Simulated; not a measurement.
Rf III, configuration [Rn] 5f14 7s2 (the NIST ground configuration). All-electron calculation, non-relativistic Kohn-Sham, LDA (Slater exchange, Perdew-Wang correlation), spin-unpolarised, spherical densities, point nucleus; relativity is left out, which matters for an element this heavy. Program: a radial shooting solver on a logarithmic mesh with Libxc functionals.

Normalised radial functions P(r) = r R(r), r in bohr:

r	5s
0.002349	0.1771
0.003209	0.2193
0.004419	0.2615
0.006037	0.2910
0.008314	0.2910
0.01145	0.2348
0.01564	0.1018
0.02154	-0.1165
0.02943	-0.3538
0.04053	-0.4762
0.05537	-0.2976
0.07625	0.2127
0.1042	0.6470
0.1434	0.3900
0.1975	-0.5393
0.2699	-0.9076
0.3717	0.1215
0.5077	1.3719
0.6992	1.4076
0.9553	0.6583
1.315	0.1460
1.797	0.0151
2.475	0.0005
3.408	0.0000
4.656	0.0000
6.412	0.0000
8.76	0.0000

5s: eigenvalue -379.36 eV, 4 radial nodes at r = 0.0184, 0.0677, 0.166, 0.362 bohr, <r> = 0.623 bohr, 90 % of the charge inside 0.876 bohr.

Run time: the run behind this took 0.17 s on one thread (processor not recorded).
